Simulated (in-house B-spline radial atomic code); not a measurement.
Ionisation energies along the 71-electron series, configuration 1s2 2s2 2p6 3s2 3p6 3d10 4s2 4p6 4d10 4f14 5s2 5p6 5d3/2(3), as differences of self-consistent energies. Dirac energy differences include first-order Breit, QED and recoil terms. NIST's values go from ground level to ground level; the uncertainty of those that are theory runs from under 0.1 % in few-electron ions to several per cent in heavy many-electron ones. Computed with an all-electron radial atomic-structure program (B-spline basis): Dirac-Hartree-Fock, jj configuration that fills j = l - 1/2 first, finite nuclei.

A number in brackets counts the electrons of a j subshell.

```json
{"ion": "Au8+", "configuration after": "[Xe] 4f14 5d3/2(2)", "ionisation energy (eV)": "129.8", "IE/(q+1)² (eV)": "1.6029", "-ε less Coulomb ΔSCF (eV)": "0.61951", "Breit and QED recoil part (eV)": "-0.031427", "tabulated value (eV)": "130.1", "tabulated kind": "tabulated theory", "computed minus tabulated (eV)": "-0.3"}
{"ion": "Hg9+", "configuration after": "[Xe] 4f14 5d3/2(2)", "ionisation energy (eV)": "152.7", "IE/(q+1)² (eV)": "1.5273", "-ε less Coulomb ΔSCF (eV)": "0.62181", "Breit and QED recoil part (eV)": "-0.04291", "tabulated value (eV)": "153", "tabulated kind": "tabulated theory", "computed minus tabulated (eV)": "-0.3"}
{"ion": "Tl10+", "configuration after": "[Xe] 4f14 5d3/2(2)", "ionisation energy (eV)": "176.9", "IE/(q+1)² (eV)": "1.4624", "-ε less Coulomb ΔSCF (eV)": "0.62465", "Breit and QED recoil part (eV)": "-0.05576", "tabulated value (eV)": "177", "tabulated kind": "tabulated theory", "computed minus tabulated (eV)": "-0.1"}
{"ion": "Pb11+", "configuration after": "[Xe] 4f14 5d3/2(2)", "ionisation energy (eV)": "202.5", "IE/(q+1)² (eV)": "1.406", "-ε less Coulomb ΔSCF (eV)": "0.62788", "Breit and QED recoil part (eV)": "-0.069997", "tabulated value (eV)": "203", "tabulated kind": "tabulated theory", "computed minus tabulated (eV)": "-0.5"}
{"ion": "Bi12+", "configuration after": "[Xe] 4f14 5d3/2(2)", "ionisation energy (eV)": "229.2", "IE/(q+1)² (eV)": "1.3565", "-ε less Coulomb ΔSCF (eV)": "0.63143", "Breit and QED recoil part (eV)": "-0.085649", "tabulated value (eV)": "229", "tabulated kind": "tabulated theory", "computed minus tabulated (eV)": "0.2"}
{"ion": "Po13+", "configuration after": "[Xe] 4f14 5d3/2(2)", "ionisation energy (eV)": "257.3", "IE/(q+1)² (eV)": "1.3128", "-ε less Coulomb ΔSCF (eV)": "0.6352", "Breit and QED recoil part (eV)": "-0.10275", "tabulated value (eV)": "257", "tabulated kind": "tabulated theory", "computed minus tabulated (eV)": "0.3"}
{"ion": "At14+", "configuration after": "[Xe] 4f14 5d3/2(2)", "ionisation energy (eV)": "286.6", "IE/(q+1)² (eV)": "1.2738", "-ε less Coulomb ΔSCF (eV)": "0.63918", "Breit and QED recoil part (eV)": "-0.12132", "tabulated value (eV)": "287", "tabulated kind": "tabulated theory", "computed minus tabulated (eV)": "-0.4"}
{"ion": "Rn15+", "configuration after": "[Xe] 4f14 5d3/2(2)", "ionisation energy (eV)": "317.1", "IE/(q+1)² (eV)": "1.2389", "-ε less Coulomb ΔSCF (eV)": "0.64332", "Breit and QED recoil part (eV)": "-0.14141", "tabulated value (eV)": "317", "tabulated kind": "tabulated theory", "computed minus tabulated (eV)": "0.1"}
{"ion": "Fr16+", "configuration after": "[Xe] 4f14 5d3/2(2)", "ionisation energy (eV)": "348.9", "IE/(q+1)² (eV)": "1.2073", "-ε less Coulomb ΔSCF (eV)": "0.64757", "Breit and QED recoil part (eV)": "-0.16304", "tabulated value (eV)": "349", "tabulated kind": "tabulated theory", "computed minus tabulated (eV)": "-0.1"}
{"ion": "Ra17+", "configuration after": "[Xe] 4f14 5d3/2(2)", "ionisation energy (eV)": "381.9", "IE/(q+1)² (eV)": "1.1788", "-ε less Coulomb ΔSCF (eV)": "0.65193", "Breit and QED recoil part (eV)": "-0.18627", "tabulated value (eV)": "382", "tabulated kind": "tabulated theory", "computed minus tabulated (eV)": "-0.1"}
{"ion": "Ac18+", "configuration after": "[Xe] 4f14 5d3/2(2)", "ionisation energy (eV)": "416.1", "IE/(q+1)² (eV)": "1.1528", "-ε less Coulomb ΔSCF (eV)": "0.65635", "Breit and QED recoil part (eV)": "-0.21111", "tabulated value (eV)": "416", "tabulated kind": "tabulated theory", "computed minus tabulated (eV)": "0.1"}
{"ion": "Th19+", "configuration after": "[Xe] 4f14 5d3/2(2)", "ionisation energy (eV)": "451.6", "IE/(q+1)² (eV)": "1.129", "-ε less Coulomb ΔSCF (eV)": "0.66085", "Breit and QED recoil part (eV)": "-0.23764", "tabulated value (eV)": "451", "tabulated kind": "tabulated theory", "computed minus tabulated (eV)": "0.6"}
{"ion": "Pa20+", "configuration after": "[Xe] 4f14 5d3/2(2)", "ionisation energy (eV)": "488.2", "IE/(q+1)² (eV)": "1.1071", "-ε less Coulomb ΔSCF (eV)": "0.66538", "Breit and QED recoil part (eV)": "-0.26585", "tabulated value (eV)": "488", "tabulated kind": "tabulated theory", "computed minus tabulated (eV)": "0.2"}
{"ion": "U21+", "configuration after": "[Xe] 4f14 5d3/2(2)", "ionisation energy (eV)": "526.1", "IE/(q+1)² (eV)": "1.087", "-ε less Coulomb ΔSCF (eV)": "0.66996", "Breit and QED recoil part (eV)": "-0.29583", "tabulated value (eV)": "525", "tabulated kind": "tabulated theory", "computed minus tabulated (eV)": "1.1"}
{"ion": "Np22+", "configuration after": "[Xe] 4f14 5d3/2(2)", "ionisation energy (eV)": "565.1", "IE/(q+1)² (eV)": "1.0683", "-ε less Coulomb ΔSCF (eV)": "0.67456", "Breit and QED recoil part (eV)": "-0.32758", "tabulated value (eV)": "565", "tabulated kind": "tabulated theory", "computed minus tabulated (eV)": "0.1"}
{"ion": "Pu23+", "configuration after": "[Xe] 4f14 5d3/2(2)", "ionisation energy (eV)": "605.4", "IE/(q+1)² (eV)": "1.0511", "-ε less Coulomb ΔSCF (eV)": "0.67918", "Breit and QED recoil part (eV)": "-0.36118", "tabulated value (eV)": "605", "tabulated kind": "tabulated theory", "computed minus tabulated (eV)": "0.4"}
{"ion": "Am24+", "configuration after": "[Xe] 4f14 5d3/2(2)", "ionisation energy (eV)": "646.9", "IE/(q+1)² (eV)": "1.035", "-ε less Coulomb ΔSCF (eV)": "0.68381", "Breit and QED recoil part (eV)": "-0.39665", "tabulated value (eV)": "646", "tabulated kind": "tabulated theory", "computed minus tabulated (eV)": "0.9"}
{"ion": "Cm25+", "configuration after": "[Xe] 4f14 5d3/2(2)", "ionisation energy (eV)": "689.5", "IE/(q+1)² (eV)": "1.02", "-ε less Coulomb ΔSCF (eV)": "0.68845", "Breit and QED recoil part (eV)": "-0.434", "tabulated value (eV)": "689", "tabulated kind": "tabulated theory", "computed minus tabulated (eV)": "0.5"}
{"ion": "Bk26+", "configuration after": "[Xe] 4f14 5d3/2(2)", "ionisation energy (eV)": "733.4", "IE/(q+1)² (eV)": "1.006", "-ε less Coulomb ΔSCF (eV)": "0.6931", "Breit and QED recoil part (eV)": "-0.47333", "tabulated value (eV)": "733", "tabulated kind": "tabulated theory", "computed minus tabulated (eV)": "0.4"}
{"ion": "Cf27+", "configuration after": "[Xe] 4f14 5d3/2(2)", "ionisation energy (eV)": "778.4", "IE/(q+1)² (eV)": "0.99291", "-ε less Coulomb ΔSCF (eV)": "0.69775", "Breit and QED recoil part (eV)": "-0.51467", "tabulated value (eV)": "778", "tabulated kind": "tabulated theory", "computed minus tabulated (eV)": "0.4"}
{"ion": "Es28+", "configuration after": "[Xe] 4f14 5d3/2(2)", "ionisation energy (eV)": "824.7", "IE/(q+1)² (eV)": "0.98061", "-ε less Coulomb ΔSCF (eV)": "0.7024", "Breit and QED recoil part (eV)": "-0.55806", "tabulated value (eV)": "824", "tabulated kind": "tabulated theory", "computed minus tabulated (eV)": "0.7"}
{"ion": "Fm29+", "configuration after": "[Xe] 4f14 5d3/2(2)", "ionisation energy (eV)": "872.1", "IE/(q+1)² (eV)": "0.96904", "-ε less Coulomb ΔSCF (eV)": "0.70705", "Breit and QED recoil part (eV)": "-0.60353", "tabulated value (eV)": "871", "tabulated kind": "tabulated theory", "computed minus tabulated (eV)": "1.1"}
{"ion": "Md30+", "configuration after": "[Xe] 4f14 5d3/2(2)", "ionisation energy (eV)": "920.8", "IE/(q+1)² (eV)": "0.95815", "-ε less Coulomb ΔSCF (eV)": "0.71169", "Breit and QED recoil part (eV)": "-0.65114", "tabulated value (eV)": "920", "tabulated kind": "tabulated theory", "computed minus tabulated (eV)": "0.8"}
```

Time and hardware: 46 timed runs behind this needed 0.71 to 2.4 s of wall time each (median 1.1 s), on one thread (processor not recorded).
